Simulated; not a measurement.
Ideal-gas functions of C$_{2}$H$_{5}$ISi, SMILES `C=C[SiH2]I` at 800 K and 1 bar, from a frequency run at PBE0-D4/def2-TZVP.

Molar mass 184.05 g/mol, point group C1 (symmetry number 1), electronic degeneracy 1, moments of inertia 52.773, 438.893, 469.375 u Å². Harmonic wavenumbers (cm⁻¹, unscaled): 72, 149, 257, 356, 499, 561, 684, 734, 820, 933, 1008, 1023, 1040, 1288, 1441, 1667, 2234, 2246, 3134, 3155, 3218.

Use S(trans) = R[1.5 ln M + 2.5 ln T − 1.1517]; rotational temperatures θ = 24.2544 K / I; S(rot) = R[ln(√π/σ · √(T³/θAθBθC)) + 1.5]; for each mode x = 1.438777 ν̃/T, S = R[x/(eˣ − 1) − ln(1 − e⁻ˣ)] and H = RT x/(eˣ − 1); 1 cm⁻¹ = 0.0119627 kJ/mol; R = 8.31446 J/(mol·K).

Q: By hand: the entropy, in J/(mol·K).

A: Translation 194.4. Rotation: θ = 0.4596, 0.0553, 0.0517 K, giving 128.2. Vibration, mode by mode: 25.32, 19.29, 14.80, 12.16, 9.49, 8.58, 7.10, 6.58, 5.80, 4.92, 4.42, 4.33, 4.22, 2.97, 2.39, 1.73, 0.76, 0.75, 0.20, 0.19, 0.17, in all 136.2. Electronic 0.0. Sum 458.8 J/(mol·K).

Q: By hand: H − E and G − E in kJ/mol, counted from the electronic energy.

A: Zero-point energy ½ × 26519 × 0.0119627 = 158.6; thermal vibration 54.4; translation, rotation and pV give 4 RT = 26.6. H − E = 239.6 kJ/mol, and G − E = 239.6 − 800 × 458.8/1000 = -127.4 kJ/mol.

Vibration gives 30 % of the entropy, 44.6 J/(mol·K) of it from the modes under 150 cm⁻¹: soft modes count most, and the harmonic formula is weakest for them. The sum counts one conformer and one mirror image; others add a mixing term.

Wall-clock times of runs on this molecule (9 atoms): PBE0-D4/def2-TZVP relaxation, 30 s; PBE0-D4/def2-TZVP vibrational analysis, 1.8 min. They ran on 4 threads of Arm Neoverse V1 (where recorded). Some hosts were shared with other jobs. The program was a development build.
